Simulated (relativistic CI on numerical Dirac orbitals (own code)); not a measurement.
## Db36+: computed level list

Method of calculation: Dirac-Coulomb-Breit CI, orbitals from a KLI potential per configuration, model QED (radiative potential, 1s self-energy scaled to tabulated hydrogen-like ionisation energies), unscaled Slater integrals (own radial code, finite nucleus).

Configuration list (outside the closed core [Kr] 4d10 4f14): 5s²5p⁶5d, 5s²5p⁶5f, 5s²5p⁵5d², 5s²5p⁶5g, 5s²5p⁶6s, 5s²5p⁵5d5f, 5s5p⁶5d², 5s²5p⁶6p, 5s²5p⁵5d5g, 5s5p⁶5d5f, 5s²5p⁶6d, 5s²5p⁵5d6s, 5s5p⁶5d5g, 5s²5p⁶6f, 5s²5p⁵5d6p, 5s²5p⁶7s, 5s²5p⁶7p, 5s²5p⁶6g, 5s5p⁶5f6s, 5p⁶5d³, 5p⁵5d⁴, 5p⁵5d³5f, 5p⁶5d5f², 5p⁶5f³, 5p⁵5d²5f², 5p⁶5f²5g, 5p⁶5f²6s, 5p⁵5d5f³, 5s5p⁶5f², 5s5p⁵5f³. Double excitations out of closed p, d and f shells are left out; levels of such configurations are missing from the list, as are those of other unlisted configurations, and high levels can miss mixing partners. These lack a partner that the ground configuration has and come out too high: 5s²5p⁵5d5g, 5s²5p⁵5d6s, 5s²5p⁵5d6p, 5s²5p⁶6p, 5s²5p⁶6d.

The lowest level is 5s²5p⁶5d ²D3/2, with 100 % of that term; Hund's rules for 5s²5p⁶5d give ²D with J = 3/2, in agreement.

```csv
No.,Configuration,Term,J,E (eV),%,Next component (%),Lifetime (s)
1,5s²5p⁶5d,²D,3/2,0.000,100,,
2,5s²5p⁶5d,²D,5/2,27.828,100,,8.23e-06
3,5s²5p⁵5d²,⁴D°,3/2,140.287,39,25 ⁴F°,2.69e-10
4,5s²5p⁵5d²,⁴D°,1/2,141.306,82,16 ²P°,6.61e-11
5,5s²5p⁵5d²,⁴F°,5/2,143.232,34,24 ²D°,9.44e-11
6,5s²5p⁵5d²,²G°,7/2,144.393,34,29 ⁴G°,9.78e-09
7,5s²5p⁵5d²,²P°,3/2,150.596,32,22 ⁴P°,5.70e-10
8,5s²5p⁵5d²,⁴D°,5/2,165.764,47,24 ⁴P°,2.24e-09
9,5s²5p⁵5d²,⁴G°,9/2,168.289,69,18 ²G°,7.54e-06
10,5s²5p⁵5d²,⁴F°,7/2,168.837,40,36 ⁴D°,8.62e-11
11,5s²5p⁵5d²,⁴D°,3/2,170.515,45,35 ²D°,5.12e-11
12,5s²5p⁵5d²,⁴P°,5/2,170.771,36,36 ²F°,1.05e-10
13,5s²5p⁵5d²,²H°,11/2,171.707,70,30 ⁴G°,2.41e-03
14,5s²5p⁵5d²,²G°,7/2,172.397,45,31 ²F°,5.40e-09
15,5s²5p⁵5d²,²S°,1/2,173.946,34,31 ⁴P°,1.98e-08
16,5s²5p⁵5d²,²F°,7/2,175.929,33,29 ²G°,4.48e-10
17,5s²5p⁵5d²,⁴D°,5/2,176.346,45,41 ²D°,1.70e-10
18,5s²5p⁵5d²,⁴S°,3/2,177.305,35,30 ²D°,3.27e-10
19,5s²5p⁵5d²,²G°,9/2,178.088,63,20 ²H°,8.93e-05
20,5s²5p⁵5d²,²F°,5/2,184.499,67,19 5s²5p⁶5f ²F°,1.73e-12
21,5s²5p⁵5d²,²D°,3/2,188.810,43,27 ⁴F°,6.98e-13
22,5s²5p⁵5d²,²P°,1/2,193.818,75,18 ⁴D°,5.84e-13
23,5s²5p⁵5d²,⁴G°,11/2,195.978,70,30 ²H°,4.95e-06
24,5s²5p⁵5d²,²D°,5/2,198.092,53,19 ²F°,4.55e-09
25,5s²5p⁵5d²,²F°,7/2,198.585,45,35 ⁴D°,2.58e-11
26,5s²5p⁵5d²,⁴F°,9/2,199.846,48,44 ²G°,3.84e-06
27,5s²5p⁵5d²,²P°,1/2,203.025,58,29 ²S°,1.55e-11
28,5s²5p⁵5d²,²F°,7/2,207.466,41,28 ⁴D°,1.66e-11
29,5s²5p⁵5d²,²P°,3/2,210.473,58,22 ²D°,7.59e-07
30,5s²5p⁶5f,²F°,5/2,218.101,45,31 5s²5p⁵5d² ²D°,3.61e-13
```

Energies count from the lowest computed level; ° marks odd parity; lifetimes are radiative, by E1, M1, E2, M2, E3 decay to levels of this space only.

The mean weight of the leading LS term, summed over parents, in these 30 levels is 53 %, and that of the leading jj configuration (from the same eigenvectors) 95 %, so jj coupling describes them better and the LS labels are nominal.

At this charge energies of transitions that change n are usually good to better than 1 %, and those within a shell (Δn = 0) to a few per cent.

LS names give the leading component of a level, which can be under half, so a name can repeat, a term be missing and a line seem to break the LS rules.

Timing: the calculation behind this took 11 s on one thread of AMD EPYC 7B13 (Zen 3). The host was shared with other jobs, which can slow a run.
